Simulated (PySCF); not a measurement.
**How methods differ on the ionisation energy of Th⁶⁴⁺**

Th⁶⁴⁺ [Ar] 3d8 [3d3/2^4 3d5/2^4, M_J = 4] → Th⁶⁵⁺ [Ar] 3d7 [3d3/2^4 3d5/2^3, M_J = 9/2], as a difference of total energies. Computed with PySCF 2.14 in an uncontracted even-tempered set (15 s from 21 bohr⁻², ratio 2.8; 13 p from 28 bohr⁻², ratio 2.8; 8 d from 28 bohr⁻², ratio 2.8; 3 f from 97 bohr⁻², ratio 3), with the two-component X2C-1e Hamiltonian. Correlated levels: [Ne] frozen; the 72 highest virtual spinors dropped. "Screened" scales the spin-orbit matrix elements by Boettger's factors to mimic the two-electron term; Breit and QED terms are absent.

```tsv
method	ionisation energy (eV)
GHF (spin-free)	7370.3
GMP2 (spin-free)	7371.5
GHF (screened spin-orbit)	7302.1
GMP2 (screened spin-orbit)	7303.2
```

Breit and QED terms and the two-electron picture change are absent.

The spin-free rows relax to the high-spin LS determinant and lack the spin-orbit shift.

The labels give the starting determinants; with spin-orbit coupling the two ends relaxed to ⟨J²⟩ = 20.00, ⟨L²⟩ = 13.44, ⟨S²⟩ = 1.83 and ⟨J²⟩ = 24.75, ⟨L²⟩ = 16.59, ⟨S²⟩ = 2.49.

For comparison: 7299 ± 24 eV (theoretical estimate listed by NIST; NIST Atomic Spectra Database, ionization energies).
